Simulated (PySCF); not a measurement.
Screening by computed properties: pick the candidate that meets the target.

All species are isolated and taken at one optimised geometry, non-relativistic unless stated. Electronic properties by PySCF.

Dipoles, sizes and rotational constants follow the conformer. The torsions of the flexible species, by atom-mapped SMILES:
- `[cH:1]1[cH:2][cH:3][c:4]([CH:5]2[CH2:6][O:7][CH2:8]2)[cH:9][cH:10]1`: C3–C4–C5–C6 -48°

The conformers of `C=CC1CCP(C)CC1`, `C1CC1[C@]12CC[C@H](C1)C2`, `CC=[P@]1(CC)C=CCC1` and `C=CC(=C)C1CCCC1` aren't listed.

Question: Wanted: HOMO energy between -7 eV and -6 eV (PBE0/pcSseg-1) and HOMO–LUMO gap below 6.9 eV (PBE0/pcSseg-1), at GFN2-xTB geometries. Which candidate meets both?
A. `C1CC1[C@]12CC[C@H](C1)C2`
B. `C=CC1CCP(C)CC1`
C. `C1CCCC1C(C=C)=C`
D. `ClC1(Cl)CC1`
E. `CC=[P@]1(CC)C=CCC1`
F. `c1ccc(C2COC2)cc1`

Answer: C. Computed values:
```
                 species  HOMO energy  HOMO–LUMO gap
             ClC1(Cl)CC1     -7.97 eV        8.21 eV
C1CC1[C@]12CC[C@H](C1)C2     -7.57 eV        9.11 eV
        c1ccc(C2COC2)cc1     -7.18 eV        6.79 eV
         C1CCCC1C(C=C)=C     -6.67 eV        5.99 eV
          C=CC1CCP(C)CC1     -6.52 eV        6.99 eV
      CC=[P@]1(CC)C=CCC1     -4.66 eV        4.25 eV
```

Timing: 6 timed runs behind this (PBE0/pcSseg-1 NMR shielding; inputs of 9 to 24 atoms) took 9.6 s to 2.8 min of wall time each (median 55 s), on one thread of Arm Neoverse V1 or Intel Xeon Platinum 8488C (where recorded). Some hosts were shared with other jobs.
